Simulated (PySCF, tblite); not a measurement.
Isomers of C8H8N (doublet state), one GFN2-xTB conformer each. Single-point energies are computed at B3LYP/pcH-1 (PySCF, gas phase, no added dispersion term), electronic only. GFN2-xTB treats the open shell by occupation alone, and not every SCF solution was tested for stability.

Problem. Rank them by B3LYP/pcH-1 energy, lowest first (kcal/mol).
A. `[CH2:1][c:2]1[cH:3][cH:4][cH:5][c:6]([N:7]=[CH2:8])[cH:9]1` (doublet state) with H–C1–C2–C3 180° and 0°, C5–C6–N7–C8 -136°
B. `[H]/[N:1]=[C:2]\[CH2:3][C:4]1=[CH:5][C@@H:6]2[C@@H:7]3[C@H:8]1[C@H:9]23` (doublet state) with N1–C2–C3–C4 7°, C2–C3–C4–C5 100°
C. `[CH2:1][C:2](=[CH2:3])[c:4]1[cH:5][cH:6][cH:7][cH:8][n:9]1` (doublet state) with H–C1–C2–C3 177° and 0°, C1–C2–C4–C5 -35°
D. `[CH2:1][C@@H:2]1[CH:3]=[CH:4][C:5]([CH2:6][C:7]#[N:8])=[CH:9]1` (doublet state) with H–C1–C2–C3 -92° and 75°, C4–C5–C6–C7 67°
E. `[CH2:1]/[CH:2]=[CH:3]\[c:4]1[cH:5][cH:6][n:7][cH:8][cH:9]1` (doublet state) with H–C1–C2–C3 180° and -4°, C2–C3–C4–C5 -20°

Solution. E (0.0), C (2.8), A (5.5), D (36.2), B (93.4).

As drawn, the highest has a three-membered ring and an N–H bond, which the lowest lacks. Neighbours under 5.0 kcal/mol apart ([CH2]/C=C\c1ccncc1 and [CH2]C(=C)c1ccccn1; [CH2]C(=C)c1ccccn1 and [CH2]c1cccc(N=C)c1) can change places with a better method, another conformer or zero-point energy. GFN2-xTB itself gives, in the same order: 0.0, 6.4, 4.8, 43.8, 68.3. Both levels put the same isomer lowest; measured from each level's own lowest isomer, the values differ by up to 25.1 kcal/mol ([H]/N=[C]\CC1=C[C@@H]2[C@@H]3[C@H]1[C@H]23: 68.3 against 93.4).

Problem. What happens when harmonic zero-point energies from GFN2-xTB frequencies are added?

Solution. 
```json
{"SMILES": "[CH2]/C=C\\c1ccncc1", "ZPE (kcal/mol)": "83.1", "electronic (kcal/mol)": "0.0", "with ZPE (kcal/mol)": "0.0"}
{"SMILES": "[CH2]C(=C)c1ccccn1", "ZPE (kcal/mol)": "82.5", "electronic (kcal/mol)": "2.8", "with ZPE (kcal/mol)": "2.2"}
{"SMILES": "[CH2]c1cccc(N=C)c1", "ZPE (kcal/mol)": "82.4", "electronic (kcal/mol)": "5.5", "with ZPE (kcal/mol)": "4.7"}
{"SMILES": "[CH2][C@@H]1C=CC(CC#N)=C1", "ZPE (kcal/mol)": "81.3", "electronic (kcal/mol)": "36.2", "with ZPE (kcal/mol)": "34.4"}
{"SMILES": "[H]/N=[C]\\CC1=C[C@@H]2[C@@H]3[C@H]1[C@H]23", "ZPE (kcal/mol)": "82.4", "electronic (kcal/mol)": "93.4", "with ZPE (kcal/mol)": "92.7"}
```

The zero-point energies span 1.8 kcal/mol. The order is unchanged.

Problem. As an exercise, what shares would exp(−E/RT) give at 1000 K from these electronic energies alone (no entropy, no degeneracies)?

Solution. RT = 1.987 kcal/mol: [CH2]/C=C\c1ccncc1 76.2 %, [CH2]C(=C)c1ccccn1 18.9 %, [CH2]c1cccc(N=C)c1 4.8 %, [CH2][C@@H]1C=CC(CC#N)=C1 under 0.1 %, [H]/N=[C]\CC1=C[C@@H]2[C@@H]3[C@H]1[C@H]23 under 0.1 %.

Wall time of the runs with 17 atoms in the input: PySCF (5 runs), 80 s to 3.8 min each. They ran on one thread of Arm Neoverse V2 or Intel Xeon at 2.5 GHz. The hosts were shared, so the times are rough.
